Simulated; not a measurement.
`[CH3][Ga]([F])[SH]` + H₂O → `[OH][Ga]([F])[SH]` + CH₄  (formal hydrolysis of a Ga–C bond)

Calculated with an electronic-structure code (gas phase, PBE0-D4/def2-TZVP geometries, no zero-point term in ΔE). CBS: MP2 limit from def2 TZ/QZ plus the TZ coupled-cluster correction, frozen cores. This one scheme is used for every species. For Ga outer-core shells are correlated without core-valence functions, which leaves a few kJ/mol of doubt a bond. Scalar relativity is left out up to krypton. One conformer a species, not always the lowest.

```csv
level,ΔE (kJ/mol)
SCS-MP2/def2-TZVPP,-66.7
CCSD(T)/def2-TZVPP,-61.8
```

Question: What does CCSD(T)/CBS give? (An estimate is asked.)

Answer: the program gave: -54.2 kJ/mol. The listed levels differ from it by -12.5, -7.6 kJ/mol.

Largest T1 diagnostic among the species: 0.014.

In def2-TZVPP, CCSD(T) changes the Hartree–Fock value by +11.3 kJ/mol (the triples alone add +0.4 kJ/mol) and MP2 changes it by +10.5 kJ/mol.

CCSD(T)/CBS has its own doubt, a few kJ/mol and more with outer-core shells, so smaller differences from it don't rank the levels.

Wall times of runs on species here (3 to 8 atoms): PBE0-D4/def2-TZVPP single point (4 runs), 0.2 to 6 s each; PBE0-D4/def2-TZVP relaxation (4 runs), 0.8 to 90 s each. They ran on 2 to 4 threads of AMD EPYC 7R13 or Arm Neoverse V1 (where recorded). Some hosts were shared, and the program was a development build.
